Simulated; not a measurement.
Coupled-cluster diagnostics for Cu(CO)I (CuCIO).

Geometry of the singlet (PBE0-D4/def2-SVP):

```xyz
4

Cu    0.276   -0.053    0.530
C    -0.558    0.118   -1.090
O    -1.074    0.222   -2.089
I     1.357   -0.287    2.649
```

In the def2 sets I takes a core potential; there is no spin–orbit coupling. Correlated methods freeze 15 core orbitals; core or outer-core shells of I are correlated, in sets that lack core-valence functions.

Problem. Estimate the CCSD(T) correlation energy, the shares of MP2 and (T), T1 and the reference's ⟨S²⟩ for: charge 0, singlet, own geometry in def2-TZVPP; and the rough time on 4 threads of AMD EPYC 7B13 on a shared host.

Solution. 
```tsv
state	basis	correlation (eV)	MP2 share (%)	(T) share (%)	T1	⟨S²⟩ (pure)	wall time
charge 0, singlet, own geometry	def2-TZVPP	-36.416	104.3	4.0	0.023	0.00 (0.00)	44 s
```
Customary marks for T1 are 0.02 (closed shells), 0.045 (open shells) and about 0.05 (3d metals). T1 exceeds 0.02 in 1 of 1 rows and 0.045 in 0; the higher it lies, the less the single-reference result can be trusted.
